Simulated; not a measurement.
Reaction (cleavage of the Al–Si bond): `F[C@H]1N[Si@@H]1[AlH2]` + `[AlH2][SH]` → `[AlH2][S][AlH2]` + `FC1N[SiH2]1`

Computed with an electronic-structure code on PBE0-D4/def2-TZVP structures; ΔE is electronic, products minus reactants. CBS: MP2 limit from def2 TZ/QZ plus the TZ coupled-cluster correction, frozen cores. This one scheme is used for every species. DFT in def2-TZVPP.

`F[C@H]1N[Si@@H]1[AlH2]`:

```xyz
10

F    -0.739   -2.673   -0.001
C    -0.368   -1.413    0.401
N     1.020   -1.159    0.345
Si    0.227   -0.111   -0.816
Al   -0.288    2.191   -0.227
H    -0.915   -1.164    1.310
H     1.527   -0.947    1.190
H     0.478   -0.557   -2.210
H    -0.641    3.289   -1.314
H    -0.301    2.543    1.322
```

`[AlH2][SH]`:

Cartesian coordinates in Å:
```
Al 0.318 -0.556 0.121
S 0.111 1.567 -0.336
H 1.791 -1.109 0.249
H -0.988 -1.428 0.301
H -1.232 1.526 -0.335
```

`[AlH2][S][AlH2]`:

Z-matrix (Å, degrees):
```
Al
S 1 2.183
H 1 1.580 2 116.2
H 1 1.581 2 120.5 3 180.0
Al 2 2.183 1 101.4 3 180.0
H 5 1.580 2 120.5 1 -0.2
H 5 1.580 2 116.2 1 179.8
```

`FC1N[SiH2]1`:

```xyz
8

F     0.392    2.001   -0.270
C     0.236    0.788    0.368
N    -0.965    0.095    0.051
Si    0.349   -0.845   -0.495
H     0.493    0.927    1.419
H    -1.787    0.079    0.631
H     0.770   -2.055    0.252
H     0.513   -0.990   -1.957
```

| level | ΔE (eV) |
| --- | --- |
| PBE0-D4 | -1.09 |
| PBE-QIDH | -1.20 |
| RPA@PBE/def2-TZVPP | -1.09 |
| HF/CBS(def2) | -1.35 |

What does CCSD(T)/CBS give? (An estimate is asked.)

The calculation gave: -1.20 eV. The listed levels differ from it by 0.11, 0.00, 0.11, -0.15 eV.

Largest T1 diagnostic among the species: 0.015.

From r2SCAN to r2SCAN0 (25 % exact exchange), in def2-TZVPP and without D4, ΔE moves by −0.06 eV. Leaving LDA and LC-ωPBE aside and taking each functional with its dispersion term where it has one, the values, not all of them listed here, spread over 0.27 eV, from BHLYP-D4 to revPBE-D4. LDA lies −0.04 eV from PBE without D4.

CCSD(T)/CBS has its own doubt, a few kJ/mol and more with outer-core shells, so smaller differences from it don't rank the levels.

Wall times of runs on species here (5 to 10 atoms): revPBE-D4/def2-TZVPP single point (4 runs), 1.4 to 2.6 s each; PBE-D4/def2-TZVPP single point (4 runs), 1.6 to 3.7 s each; BHLYP-D4/def2-TZVPP single point (4 runs), 1.6 to 3.7 s each; PBE0-D4/def2-TZVPP single point (4 runs), 1.6 to 3.7 s each; CCSD(T)/def2-TZVPP single point (4 runs), 5.5 s to 2.6 min each; PBE0-D4/def2-TZVP vibrational analysis (4 runs), 32 s to 2.8 min each. They ran on 2 to 4 threads of Arm Neoverse V1 or Arm Neoverse V2 (where recorded). Some hosts were shared, and the program was a development build.
